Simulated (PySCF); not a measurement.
Compound: C4H12N2Si2.
Geometry (GFN2-xTB, Å), atoms numbered from 1 in this order:
```
atom  x, y, z in Å
C1     3.3112    0.7805    0.0632
Si2    2.7056   -0.8120   -0.7521
N3     0.9813   -0.8900   -0.5375
Si4   -0.1370    0.3105   -0.0069
C5    -1.8748   -0.4421   -0.1729
C6    -2.9468    0.5302    0.3221
C7    -4.2597   -0.0425    0.1782
N8    -5.2865   -0.5292    0.0476
H9     2.8220    1.6494   -0.3654
H10    3.1048    0.7805    1.1289
H11    4.3816    0.9039   -0.0675
H12    3.0137   -0.8124   -2.1894
H13    3.2835   -2.0008   -0.1123
H14    0.5754   -1.7685   -0.8173
H15   -0.0560    1.5193   -0.8387
H16    0.1055    0.6692    1.3979
H17   -2.0835   -0.6969   -1.2133
H18   -1.9494   -1.3698    0.3967
H19   -2.7860    0.7706    1.3763
H20   -2.9101    1.4608   -0.2504
```

Computed at PBE0/pcSseg-1 (PySCF, non-relativistic), with Q(14N) = 0.02044 b: N3, 14N (I = 1): χzz = -3.884 MHz, η = 0.411; N8, 14N (I = 1): χzz = -4.606 MHz, η = 0.003.

Q: Find the zero-field quadrupole resonance frequencies of 14N at N3.

A: From ν± = (3/4)|χ|(1 ± η/3) and ν0 = |χ|η/2: ν+ 3.312 MHz, ν− 2.514 MHz, ν0 0.797 MHz (nitrogen bridging silicon atoms).

Q: Find the zero-field quadrupole resonance frequencies of 14N at N8.

A: From ν± = (3/4)|χ|(1 ± η/3) and ν0 = |χ|η/2: ν+ 3.458 MHz, ν− 3.451 MHz, ν0 0.008 MHz (nitrile nitrogen).

In a crystal, neighbours and librations shift these lines. Isolated species at its GFN2-xTB geometry (one conformer only). GFN2-xTB bond lengths can be off by several hundredths of an ångström, more for odd bonds, and the gradients follow them. The small basis limits the accuracy of the gradients.

Timing: a run of the PBE0/pcSseg-1 NMR shielding calculation behind this (20 atoms in its input) took 62 s of wall time on one thread of Intel Xeon, with a peak memory of 0.99 GiB. The host was shared with other jobs.
